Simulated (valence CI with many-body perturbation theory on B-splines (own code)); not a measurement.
# Level structure of Es⁵⁹⁺

Calculated by valence CI with perturbative core correlation (CI+MBPT): four valence electrons over a frozen Dirac-Fock core [Kr], a basis of 9 s, 9 p, 10 d, 8 f, 5 g, 3 h, 1 i functions for each j, with the one-electron correlation potential Σ1 (screened to all orders), the two-electron term Σ2, the three-electron term Σ3, Breit, model QED; selected single and double excitations, second order for the rest (own B-spline code, finite nucleus).

The last digits are not significant, and no measured levels were compared; by estimate large intervals hold to a few tenths of a per cent, small ones and those within an open d or f shell to about a per cent. The list stops below the first excitations out of the core. Only levels of the ground parity were solved; by the run's estimate the other parity begins above the list, which can be wrong where configurations are misplaced.

Levels 1 to 19 of 19, with energies above the lowest level, (4d3/2^4) J=0. "Leading %" is the weight of the configuration and term that name the level; weights of strongly mixed levels are sums over their largest components and can fall short. In the jj column 3d3/2^4 stands for four electrons in 3d with j = 3/2.

```csv
No.,Configuration,Term,J,E (cm⁻¹),Leading %,Leading jj,g
1,4d⁴,³P,0,0,62,4d3/2^4 (100 %),
2,4d⁴,⁵D,1,640660,53,4d3/2^3 4d5/2 (100 %),1.492
3,4d⁴,³F,4,700770,27,4d3/2^3 4d5/2 (100 %),1.049
4,4d⁴,⁵D,2,718090,23,4d3/2^3 4d5/2 (99 %),1.169
5,4d⁴,³F,3,731600,32,4d3/2^3 4d5/2 (99 %),1.089
6,4d⁴,⁵D,2,1320300,61,4d3/2^2 4d5/2^2 (99 %),1.346
7,4d⁴,⁵D,0,1323600,68,4d3/2^2 4d5/2^2 (99 %),
8,4d⁴,³H,4,1340600,41,4d3/2^2 4d5/2^2 (100 %),1.131
9,4d⁴,⁵D,3,1347500,47,4d3/2^2 4d5/2^2 (99 %),1.195
10,4d⁴,³H,5,1366600,65,4d3/2^2 4d5/2^2 (100 %),1.082
11,4d⁴,¹I,6,1383600,57,4d3/2^2 4d5/2^2 (100 %),1.063
12,4d⁴,³D,1,1391300,47,4d3/2^2 4d5/2^2 (99 %),1.022
13,4d⁴,³F,3,1401800,45,4d3/2^2 4d5/2^2 (99 %),1.038
14,4d⁴,³G,4,1410000,50,4d3/2^2 4d5/2^2 (99 %),1.032
15,4d⁴,³F,2,1416900,35,4d3/2^2 4d5/2^2 (99 %),1.063
16,4d⁴,³F,2,1476200,55,4d3/2^2 4d5/2^2 (99 %),0.955
17,4d⁴,³F,4,1499700,64,4d3/2^2 4d5/2^2 (99 %),1.167
18,4d⁴,¹D,2,1563200,54,4d3/2^2 4d5/2^2 (99 %),1.077
19,4d⁴,¹S,0,1647000,59,4d3/2^2 4d5/2^2 (98 %),
```

The ionisation energy to 4d³ ²D3/2 of the next ion comes out as 3867.4 eV (NIST: 3866 ± 7 eV (theoretical)). All 19 levels together are meant to be complete up to 1669100 cm⁻¹.

Time and hardware: the run behind this took 1.8 min (wall time) on one thread of Intel Xeon 6975P-C (Granite Rapids). The host was shared with other jobs, which can slow a run.
